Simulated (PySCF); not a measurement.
**Exercise with solution: oscillator strength and radiative lifetime**

Al2(mu-NH2)2(F)4 (Al2F4H4N2), SMILES [Al]([F])([NH2])[F].[F][Al]([F])[NH2] (of the two monomers; the molecule is their bridged dimer), neutral, multiplicity 1.

The structure is a stationary point at B3LYP-D3(BJ)/def2-SVP. The isomer is the one that the SMILES or the coordinates give; other isomers of the formula were not compared. The values are those of a single conformer.

PySCF with TDA-ωB97X/def2-SVPD puts the first singlet state with f over 0.02 at 9.29 eV (vertical), with the transition dipole (0.000, 0.000, -1.204) in atomic units.

Problem. Find the oscillator strength, the wavelength and the radiative lifetime that this transition would have in vacuum if emission retraced absorption.

Solution. 
|μ|² = 1.4496 au, so |μ| = 3.06 D. ΔE = 9.29/27.211 = 0.3414 hartree. f = (2/3) ΔE |μ|² = 0.330 (the program prints 0.330).
λ = 1239.84/9.29 = 133 nm; ν = 74929 cm⁻¹.
Einstein's coefficient A = 0.6670 ν² f s⁻¹ (ν in cm⁻¹) = 1.2e9 s⁻¹, so τ = 1/A = 0.81 ns. This state is S2; the lower singlet has f = 0.000. The figure is the radiative limit of this one transition; relaxation, internal conversion, crossing to triplets and a medium change what is measured.
